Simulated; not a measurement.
Consider the formal exchange of groups at the Sb–Te bond: `[SbH2][TeH]` + `CBC` → `CB[CH2][SbH2]` + H₂Te.

Gas-phase electronic energies from the program, PBE0-D4/def2-TZVP geometries. CBS: MP2 limit from def2 TZ/QZ plus the TZ coupled-cluster correction, frozen cores. Functionals use def2-TZVPP. B3LYP here is the variant with VWN-RPA as its local correlation; programs differ in this. def2 core potentials past Kr. For Sb, Te outer-core shells are correlated without core-valence functions, which leaves a few kJ/mol of doubt a bond. One conformer a species, not always the lowest.

| level | ΔE (kJ/mol) | difference from CCSD(T)/CBS |
| --- | --- | --- |
| PBE-D4 | 72.5 | 2.2 |
| r2SCAN-D4 | 74.8 | 4.5 |
| PBE0-D4 | 76.1 | 5.8 |
| B3LYP-D4 | 78.0 | 7.7 |
| ωB97X-V | 74.6 | 4.3 |
| ωB97M-V | 72.2 | 1.9 |
| B2PLYP | 76.8 | 6.5 |
| PBE | 77.0 | 6.7 |
| r2SCAN | 76.2 | 5.9 |
| PBE0 | 80.0 | 9.7 |
| B3LYP | 85.0 | 14.7 |
| HF/def2-TZVPP | 96.1 | 25.8 |
| MP2/def2-TZVPP | 62.4 | -7.9 |
| SCS-MP2/def2-TZVPP | 65.3 | -5.0 |
| CCSD/def2-TZVPP | 64.1 | -6.2 |
| CCSD(T)/def2-TZVPP | 59.6 | -10.7 |
| HF/def2-QZVPP | 96.7 | 26.4 |
| MP2/def2-QZVPP | 68.7 | -1.6 |
| SCS-MP2/def2-QZVPP | 71.4 | 1.1 |
| HF/CBS(def2) | 96.8 | 26.5 |
| MP2/CBS(def2) | 73.0 | 2.7 |
| CCSD/CBS(def2) | 74.7 | 4.4 |
| CCSD(T)/CBS | 70.3 | 0 |

Largest T1 diagnostic among the species: 0.013.

The D4 term adds −7.1 kJ/mol with B3LYP and −3.9 kJ/mol with PBE0; it sums over pairs of atoms, weighted by their polarisabilities, and B3LYP, whose exchange is more repulsive, gets the larger term. In def2-TZVPP, CCSD(T) changes the Hartree–Fock value by −36.5 kJ/mol (the triples alone add −4.5 kJ/mol) and MP2 changes it by −33.7 kJ/mol. From PBE to PBE0 (25 % exact exchange), in def2-TZVPP and without D4, ΔE moves by +3.1 kJ/mol.

CCSD(T)/CBS has its own doubt, a few kJ/mol and more with outer-core shells, so smaller differences from it don't rank the levels.

Wall-clock times of runs on species here (3 to 12 atoms): PBE-D4/def2-TZVPP single point (4 runs), 0.3 to 2.5 s each on 2 to 4 threads; CCSD(T)/def2-QZVPP single point, 3 s on 2 threads; wB97M-V/def2-TZVPP single point (4 runs), 0.95 to 11 s each on 2 to 4 threads; PBE0-D4/def2-TZVP vibrational analysis (3 runs), 1.5 to 88 s each on 2 threads. They ran on Arm Neoverse V2 or Intel Xeon Platinum 8488C (where recorded). Some hosts were shared, so the times are rough. The program was a development build.
